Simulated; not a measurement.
Results of a calculation; reference values are marked as such.
All-electron atom: Lr2+ in [Hg] 5f14 6p5.5 7s1 6f0.5 (fractional occupations, a model configuration). Code: a radial shooting solver on a logarithmic mesh with Libxc functionals. Model: Dirac Kohn-Sham, PBEsol, spin-unpolarised, spherical densities, finite nucleus; open shells are shared between the two j in proportion to 2j + 1; Fermi nuclear charge, rms radius 5.95 fm (estimated from 0.836 A^(1/3) + 0.57 fm).

Normalised radial functions P(r) = r R(r) (large component), r in bohr:

r           7s1/2    6f7/2
0.002606   0.0563   0.0000
0.003647   0.0593   0.0000
0.005104   0.0568   0.0000
0.007142   0.0454   0.0000
0.009994   0.0217   0.0000
0.01398   -0.0147   0.0001
0.01957   -0.0568   0.0003
0.02738   -0.0849   0.0009
0.03832   -0.0693   0.0026
0.05362    0.0064   0.0068
0.07504    0.1004   0.0161
0.1058     0.1006   0.0327
0.1481    -0.0481   0.0518
0.2073    -0.1647   0.0585
0.29      -0.0110   0.0318
0.4058     0.2214  -0.0299
0.5679     0.0797  -0.0897
0.7947    -0.2911  -0.1008
1.112     -0.2846  -0.0539
1.556      0.1874   0.0331
2.178      0.6328   0.1505
3.047      0.6510   0.2913
4.264      0.3479   0.4131
5.967      0.0934   0.4332
8.35       0.0104   0.2865
11.68      0.0003   0.0981
16.35      0.0000   0.0134

7s1/2: eigenvalue -20.371 eV, 6 radial nodes at r = 0.0124, 0.0525, 0.136, 0.294, 0.610, 1.39 bohr, <r> = 2.89 bohr, 90 % of the charge inside 4.12 bohr. 6f7/2: eigenvalue -5.626 eV, 2 radial nodes at r = 0.350, 1.39 bohr, <r> = 5.98 bohr, 90 % of the charge inside 8.79 bohr.

The calculation behind this needed 0.29 s on one thread of Intel Xeon Platinum 8488C. The host was shared, so the time is rough.
